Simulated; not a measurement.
`[SiH3]C1=NC1`, charge 0, multiplicity 1.

(1) Give a relaxed structure at PBE0-D4/def2-TZVP (the Gaussian-basis code of the program). (Best estimate.)

Results:

(1) Computed: 
Z-matrix (Å, degrees):
```
Si
C 1 1.859
H 1 1.483 2 107.7
H 1 1.483 2 107.7 3 118.2
H 1 1.482 2 109.7 3 -120.9
N 2 1.256 1 141.4 3 121.1
C 2 1.461 1 151.9 3 -59.0
H 7 1.086 2 120.2 1 79.0
H 7 1.086 2 120.2 1 -79.0
```
Point group Cs.
This is one stationary point; other conformers may exist.

Wall time of a run on this molecule: PBE0-D4/def2-TZVP vibrational analysis, 68 s. It ran on 2 threads of Intel Xeon 6975P-C. Shared host; development build.
